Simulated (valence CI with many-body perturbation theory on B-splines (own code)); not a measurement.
## At²⁺: electric-dipole lines

Method: relativistic CI+MBPT: five valence electrons over a frozen Dirac-Fock core [Xe] 4f14 5d10, a basis of 9 s, 9 p, 8 d, 6 f, 3 g, 1 h functions for each j, with the one-electron correlation potential Σ1 (screened to all orders), the two-electron term Σ2, the three-electron term Σ3, Breit, model QED; selected single and double excitations, second order for the rest, scaled by the run's own slope (own B-spline code, finite nucleus).

No measured levels were compared; by estimate levels hold to about 250 cm⁻¹ or 0.2 % of their energy and the worst to 1 %, as in measured heavy ions of charge 2 to 7. Core correlation moves these levels by up to 10000 cm⁻¹, and in measured spectra 5 to 20 % of such shifts remained as error; rates that hang on mixing are uncertain with them. Among the levels kept, up to 1000 cm⁻¹ of a level comes from second order outside the variational space, and about a tenth of that is noise between levels of different J, which matters for small intervals.

Lines 51 to 100 of 250 in falling wavelength, among levels below 159734 cm⁻¹, chosen from the strongest by gf and those to the six lowest levels. Wavelengths and rates use the calculated energies, so an error of 200 cm⁻¹ moves a line at 429.3 nm by 0.86 % and its rate by three times that or more. Electric multipoles are in the length gauge, E1 and E2 with the static RPA response of the core. Weak lines are less certain than strong ones. Lines between different terms over intervals too small for the method are left out, as are lines whose strength nearly cancels. Where a level lies close to another of its J and parity, the split of strength between their lines is uncertain. The highest levels of a list are the least certain.

Levels are named by their leading jj configuration (3d3/2^4 stands for four electrons in 3d with j = 3/2), which in mixed levels can hold well under half, so a name can repeat and another be missing. Letters in brackets count levels of one name in rising energy.

| λ vac (nm) | Upper | Lower | A (s⁻¹) | log gf | Branch % |
| --- | --- | --- | --- | --- | --- |
| 429.3 | (6s^2 6p1/2 6p3/2 7p3/2) J=5/2 [a] | (6s^2 6p1/2 6p3/2 7s) J=3/2 [c] | 4.34e+06 | -1.14 | 1.0 |
| 425.6 | (6s^2 6p1/2 6p3/2 7p1/2) J=5/2 | (6s^2 6p1/2 6p3/2 6d5/2) J=7/2 [a] | 1.86e+07 | -0.52 | 7.9 |
| 424.2 | (6s^2 6p1/2 6p3/2 7p1/2) J=5/2 | (6s^2 6p1/2 6p3/2 7s) J=5/2 | 7.13e+07 | 0.06 | 30.3 |
| 420.4 | (6s^2 6p1/2^2 7p3/2) J=3/2 | (6s^2 6p1/2^2 6d5/2) J=5/2 | 9.89e+07 | 0.02 | 24.2 |
| 419.4 | (6s^2 6p1/2 6p3/2 7p3/2) J=3/2 [a] | (6s^2 6p1/2 6p3/2 6d5/2) J=5/2 [a] | 3.66e+07 | -0.41 | 10.7 |
| 418.3 | (6s^2 6p1/2 6p3/2 7p1/2) J=3/2 [a] | (6s^2 6p1/2 6p3/2 7s) J=1/2 | 3.12e+07 | -0.48 | 13.4 |
| 417.3 | (6s^2 6p1/2 6p3/2 7p1/2) J=5/2 | (6s^2 6p1/2 6p3/2 7s) J=3/2 [b] | 1.26e+07 | -0.70 | 5.4 |
| 415.4 | (6s^2 6p1/2^2 8s) J=1/2 | (6s^2 6p1/2^2 7p3/2) J=3/2 | 2.22e+08 | 0.06 | 11.2 |
| 407.5 | (6s^2 6p1/2 6p3/2 7p1/2) J=1/2 | (6s^2 6p1/2 6p3/2 6d3/2) J=3/2 [a] | 9.74e+07 | -0.31 | 40.7 |
| 406.1 | (6s^2 6p1/2 6p3/2 7p1/2) J=3/2 [a] | (6s^2 6p1/2 6p3/2 7s) J=3/2 [a] | 9.61e+07 | -0.02 | 41.2 |
| 400.1 | (6s^2 6p1/2 6p3/2 7p1/2) J=5/2 | (6s^2 6p1/2 6p3/2 6d3/2) J=5/2 [a] | 3.21e+07 | -0.33 | 13.7 |
| 399.2 | (6s^2 6p1/2 6p3/2 7p3/2) J=7/2 | (6s^2 6p1/2 6p3/2 6d5/2) J=9/2 | 1.20e+08 | 0.36 | 27.8 |
| 393.9 | (6s^2 6p1/2 6p3/2 7p3/2) J=5/2 [a] | (6s^2 6p1/2 6p3/2 6d5/2) J=7/2 [a] | 1.08e+08 | 0.18 | 25.2 |
| 393.2 | (6s^2 6p1/2 6p3/2 7p1/2) J=3/2 [b] | (6s^2 6p1/2 6p3/2 7s) J=5/2 | 6.56e+07 | -0.22 | 19.5 |
| 392.7 | (6s^2 6p1/2 6p3/2 7p3/2) J=5/2 [a] | (6s^2 6p1/2 6p3/2 7s) J=5/2 | 7.07e+06 | -1.01 | 1.6 |
| 392.7 | (6s^2 6p1/2 6p3/2 7p3/2) J=1/2 [a] | (6s^2 6p1/2 6p3/2 6d5/2) J=3/2 [a] | 1.04e+08 | -0.32 | 24.6 |
| 387.3 | (6s^2 6p1/2 6p3/2 7p1/2) J=3/2 [b] | (6s^2 6p1/2 6p3/2 7s) J=3/2 [b] | 3.90e+07 | -0.46 | 11.6 |
| 382.9 | (6s^2 6p1/2 6p3/2 7p3/2) J=7/2 | (6s^2 6p1/2 6p3/2 6d5/2) J=5/2 [a] | 3.85e+06 | -1.17 | 0.9 |
| 376.0 | (6s^2 6p1/2 6p3/2 7p3/2) J=3/2 [a] | (6s^2 6p1/2 6p3/2 6d5/2) J=3/2 [a] | 1.19e+07 | -1.00 | 3.5 |
| 374.8 | (6s^2 6p1/2 6p3/2 7p3/2) J=1/2 [a] | (6s^2 6p1/2 6p3/2 6d3/2) J=1/2 [a] | 6.36e+07 | -0.57 | 15.0 |
| 372.5 | (6s^2 6p1/2 6p3/2 7p3/2) J=3/2 [b] | (6s^2 6p1/2 6p3/2 6d5/2) J=5/2 [a] | 3.78e+07 | -0.50 | 8.8 |
| 372.4 | (6s^2 6p1/2 6p3/2 7p1/2) J=3/2 [b] | (6s^2 6p1/2 6p3/2 6d3/2) J=5/2 [a] | 9.18e+06 | -1.12 | 2.7 |
| 368.6 | (6s^2 6p1/2 6p3/2 7p3/2) J=1/2 [a] | (6s^2 6p1/2 6p3/2 7s) J=3/2 [b] | 4.22e+07 | -0.77 | 10.0 |
| 366.1 | (6s^2 6p1/2^2 7p3/2) J=3/2 | (6s^2 6p1/2^2 6d3/2) J=3/2 | 1.86e+07 | -0.83 | 4.5 |
| 365.3 | (6s^2 6p1/2 6p3/2 7p3/2) J=7/2 | (6s^2 6p1/2 6p3/2 6d3/2) J=7/2 | 3.25e+07 | -0.28 | 7.5 |
| 358.7 | (6s^2 6p1/2 6p3/2 7p3/2) J=3/2 [a] | (6s^2 6p1/2 6p3/2 7s) J=5/2 | 5.46e+07 | -0.38 | 16.0 |
| 354.7 | (6s^2 6p1/2 6p3/2 7p3/2) J=5/2 [b] | (6s^2 6p1/2 6p3/2 6d5/2) J=5/2 [a] | 1.18e+07 | -0.88 | 2.9 |
| 353.8 | (6s^2 6p1/2 6p3/2 7p3/2) J=3/2 [a] | (6s^2 6p1/2 6p3/2 7s) J=3/2 [b] | 1.72e+07 | -0.89 | 5.0 |
| 350.9 | (6s^2 6p1/2 6p3/2 7p1/2) J=5/2 | (6s^2 6p1/2 6p3/2 7s) J=3/2 [a] | 2.03e+07 | -0.65 | 8.6 |
| 348.4 | (6s^2 6p1/2 6p3/2 7p3/2) J=3/2 [b] | (6s^2 6p1/2 6p3/2 7s) J=3/2 [c] | 1.70e+08 | 0.09 | 39.4 |
| 347.0 | (6s^2 6p1/2^2 7d3/2) J=3/2 | (6s^2 6p1/2^2 7p3/2) J=3/2 | 6.19e+07 | -0.35 | 5.7 |
| 340.7 | (6s^2 6p3/2^2 7s) J=5/2 | (6s^2 6p1/2^2 7p3/2) J=3/2 | 1.03e+07 | -0.97 | 0.7 |
| 337.5 | (6s^2 6p1/2 6p3/2 7p1/2) J=3/2 [b] | (6s^2 6p1/2 6p3/2 7s) J=1/2 | 4.16e+07 | -0.55 | 12.4 |
| 337.3 | (6s^2 6p1/2 6p3/2 7p3/2) J=1/2 [a] | (6s 6p1/2^2 6p3/2^2) J=1/2 | 5.34e+07 | -0.74 | 12.6 |
| 332.8 | (6s^2 6p1/2 6p3/2 7p3/2) J=5/2 [b] | (6s^2 6p1/2 6p3/2 7s) J=3/2 [c] | 4.61e+07 | -0.34 | 11.3 |
| 331.7 | (6s^2 6p1/2 6p3/2 7p3/2) J=7/2 | (6s^2 6p1/2 6p3/2 7s) J=5/2 | 2.63e+08 | 0.54 | 61.0 |
| 330.3 | (6s^2 6p1/2^2 7p3/2) J=3/2 | (6s^2 6p1/2^2 7s) J=1/2 | 2.85e+08 | 0.27 | 69.7 |
| 329.5 | (6s^2 6p1/2 6p3/2 7p1/2) J=3/2 [b] | (6s^2 6p1/2 6p3/2 7s) J=3/2 [a] | 1.01e+08 | -0.18 | 30.1 |
| 329.1 | (6s^2 6p1/2 6p3/2 7p3/2) J=5/2 [a] | (6s^2 6p1/2 6p3/2 7s) J=3/2 [a] | 2.28e+08 | 0.35 | 53.2 |
| 327.5 | (5f7/2 6s^2 6p1/2^2) J=7/2 | (6s 6p1/2^2 6p3/2^2) J=5/2 | 4.91e+07 | -0.20 | 9.7 |
| 324.9 | (6s^2 6p1/2 6p3/2 7p3/2) J=3/2 [a] | (6s 6p1/2^2 6p3/2^2) J=1/2 | 5.20e+07 | -0.48 | 15.2 |
| 324.1 | (6s^2 6p1/2^2 7d5/2) J=5/2 | (6s^2 6p1/2^2 7p3/2) J=3/2 | 4.04e+08 | 0.58 | 16.0 |
| 323.9 | (6s^2 6p1/2 6p3/2 7p3/2) J=3/2 [b] | (6s^2 6p1/2 6p3/2 7s) J=5/2 | 7.49e+07 | -0.33 | 17.4 |
| 323.2 | (6s^2 6p1/2 6p3/2 7p3/2) J=1/2 [a] | (6s^2 6p1/2 6p3/2 7s) J=1/2 | 7.34e+07 | -0.64 | 17.4 |
| 319.9 | (6s^2 6p1/2 6p3/2 7p3/2) J=3/2 [b] | (6s^2 6p1/2 6p3/2 7s) J=3/2 [b] | 5.07e+07 | -0.51 | 11.8 |
| 316.1 | (6s^2 6p1/2^2 8s) J=1/2 | (6s^2 6p1/2^2 7p1/2) J=1/2 | 1.38e+08 | -0.38 | 7.0 |
| 315.9 | (6s^2 6p1/2^2 7s) J=1/2 | (6s^2 6p3/2^3) J=3/2 | 1.48e+04 | -4.35 | 0.0 |
| 315.8 | (6s^2 6p1/2 6p3/2 7p3/2) J=1/2 [a] | (6s^2 6p1/2 6p3/2 7s) J=3/2 [a] | 7.25e+07 | -0.66 | 17.1 |
| 314.7 | (6s^2 6p1/2 6p3/2 7p3/2) J=5/2 [a] | (6s^2 6p1/2 6p3/2 6d3/2) J=3/2 [a] | 2.59e+07 | -0.64 | 6.0 |
| 311.8 | (6s^2 6p1/2 6p3/2 7p3/2) J=3/2 [a] | (6s^2 6p1/2 6p3/2 7s) J=1/2 | 8.26e+07 | -0.32 | 24.1 |

Timing: the run behind this took 15 min of wall time on one thread of Intel Xeon at 2.3 GHz. The host was shared with other jobs.
